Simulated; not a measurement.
The numbers below are computed, except where a source is named.
Isoelectronic series with 82 electrons, each ion in its NIST ground configuration. Code: a radial shooting solver on a logarithmic mesh with Libxc functionals. Model: scalar-relativistic Kohn-Sham, SCAN, spin-polarised, spherical densities, finite nucleus; open shells are filled with parallel spins first (spin-orbit coupling, left out, can overturn this in heavy ions); meta-GGA in the generalised Kohn-Sham scheme; Fermi nuclear charge, rms radius of each element as measured or else 0.836 A^(1/3) + 0.57 fm. Total energies (hartree) and orbital eigenvalues (eV):

| ion | configuration | E (hartree) | 6s down | 6s up | 5d down |
|---|---|---|---|---|---|
| Pb | [Hg] 6p2 | -20879.2808 | -11.7951 | -12.8665 | -21.3971 |
| Fr5+ | [Hg] 6p2 | -24246.5348 | -76.9073 | -79.2853 | -111.5843 |
| U10+ | [Hg] 6p2 | -27942.3513 | -172.5790 | -175.9108 | -239.8045 |
| Bk15+ | [Hg] 5f2 | -31989.9342 | -289.6862 | -291.8077 | -389.0049 |
| No20+ | [Hg] 5f2 | -36415.1843 | -437.9389 | -440.1623 | -577.7524 |

Timing: 5 timed runs behind this needed 0.29 to 0.61 s of wall time each (median 0.37 s), on one thread (processor not recorded).
